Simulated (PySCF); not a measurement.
Al2(mu-F)2(H)4 (Al2F2H4), SMILES [F][AlH2].[F][AlH2] (of the two monomers; the molecule is their bridged dimer), neutral, multiplicity 1. Atoms are numbered in the order given.

```xyz
8

Al     0.0000     0.0000    -1.4144
Al     0.0000     0.0000     1.4144
F      0.0000     1.1887     0.0000
H     -1.4165     0.0000    -2.0995
H      1.4165     0.0000    -2.0995
F      0.0000    -1.1887     0.0000
H     -1.4165     0.0000     2.0995
H      1.4165     0.0000     2.0995
```

The structure is a stationary point at ωB97X-D3(BJ)/def2-SVP. The isomer is the one that the SMILES or the coordinates give; other isomers of the formula were not compared.

All values below come from PBE/def2-TZVP (PySCF).

Isolated molecule, no solvent.

### Question
Estimate the frontier levels, gap, dipole moment and polarisability. (Estimate from the structure and the level; the computed values follow.)

### Answer

| Property | Value |
|---|---|
| highest occupied level | -7.31 eV |
| lowest empty level | -1.54 eV |
| orbital gap | 5.77 eV |
| dipole moment | 0.00 D |
| quadrupole, principal values (traceless, Buckingham form, about the centre of nuclear charge) | -5.16, 0.37, 4.79 D·Å |
| mean static polarisability | 52.4 bohr³ (7.76 Å³) |
| polarisability, principal values | 44.5, 54.9, 57.8 bohr³ |
